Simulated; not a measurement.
A nudged elastic band was laid between two geometries of CH4O + H4Sn (11 atoms, charge 0, multiplicity 1).

Level of theory: RKS PBE0-D4/def2-SVP.

```
movable images  : 9
climbing image  : yes
spring          : 5.0 eV/Å²
optimiser       : quadratic models (default)
start path      : through a guess of the saddle point
force threshold : 0.05 eV/Å
iteration limit : 60
end points      : relaxed
```

Initial state:

```xyz
11
Properties=species:S:1:pos:R:3
Sn 0.391 0.071 -0.121
H 0.360 -0.238 1.565
H 2.036 -0.049 -0.624
H -0.156 1.648 -0.476
H -0.490 -1.124 -0.970
O -2.487 0.157 0.881
C -3.344 -0.836 0.384
H -2.938 -1.858 0.505
H -4.346 -0.801 0.850
H -3.470 -0.657 -0.693
H -2.354 0.008 1.823
```

Final state:

```xyz
11
Properties=species:S:1:pos:R:3
Sn -0.182 -0.118 -0.882
H -1.466 0.091 3.550
H 1.286 0.010 -0.027
H -0.649 1.341 -1.654
H -0.217 -1.441 -1.974
O -1.517 -0.494 0.554
C -2.860 -0.705 0.241
H -3.024 -1.602 -0.390
H -3.419 -0.861 1.181
H -3.331 0.155 -0.277
H -1.417 -0.055 2.801
```

(1) What changes between the two ends?

(2) Give the energies along the band, and the barrier.

(3) What is the geometry of the highest image?

The band took 59 iterations and about 40 core-minutes.

Results:

(1) Bonds broken: Sn1–H2, O6–H11. Bonds formed: Sn1–O6, H2–H11. CH4O + H4Sn becomes CH6OSn + H2.

(2) It converged. The highest image is number 4 of 0 to 10, 1.51 eV above the first end and 1.15 eV above the last; the last end lies 0.35 eV above the first. The profile has 2 maxima (images 2, 4) with wells between them (image 3): this band takes more than one step, which may be the mechanism or a detour left from its start path. Neighbouring images differ by up to 1.4 eV, so the band resolves the path poorly. A vibrational analysis at the climbing image gives one clearly imaginary mode, 1242i cm⁻¹: a first-order saddle point. The orbitals stay closed-shell, which can raise the energy where a bond breaks towards radicals; this wasn't checked here.

| image | path coordinate (Å) | energy (eV) | Sn1–H2 (Å) | O6–H11 (Å) | Sn1–O6 (Å) |
| --- | --- | --- | --- | --- | --- |
| 0 | 0.00 | 0.00 | 1.71 | 0.96 | 3.05 |
| 1 | 1.83 | 0.00 | 1.71 | 0.96 | 3.01 |
| 2 | 3.66 | 0.11 | 1.71 | 0.96 | 3.42 |
| 3 | 5.49 | 0.09 | 1.72 | 0.96 | 3.11 |
| 4 | 7.31 | 1.51 | 2.13 | 1.20 | 2.18 |
| 5 | 8.22 | 0.58 | 2.75 | 1.87 | 2.02 |
| 6 | 9.12 | 0.37 | 3.57 | 2.34 | 2.00 |
| 7 | 10.03 | 0.36 | 4.09 | 2.35 | 2.00 |
| 8 | 10.94 | 0.36 | 4.43 | 2.32 | 2.00 |
| 9 | 11.84 | 0.35 | 4.65 | 2.29 | 2.00 |
| 10 | 12.75 | 0.35 | 4.62 | 2.29 | 2.00 |

(3) 
```xyz
11
Properties=species:S:1:pos:R:3
Sn -0.081 -0.020 -0.240
H -0.198 -1.009 1.641
H 1.062 1.075 0.405
H -0.944 0.765 -1.517
H 0.550 -1.484 -0.871
O -1.963 -0.089 0.863
C -3.239 -0.473 0.421
H -3.302 -1.559 0.221
H -3.995 -0.213 1.180
H -3.493 0.063 -0.508
H -1.195 -0.735 1.528
```

Run time: 20 min on 2 threads of Arm Neoverse V2 (shared host), peak memory 0.21 GiB.
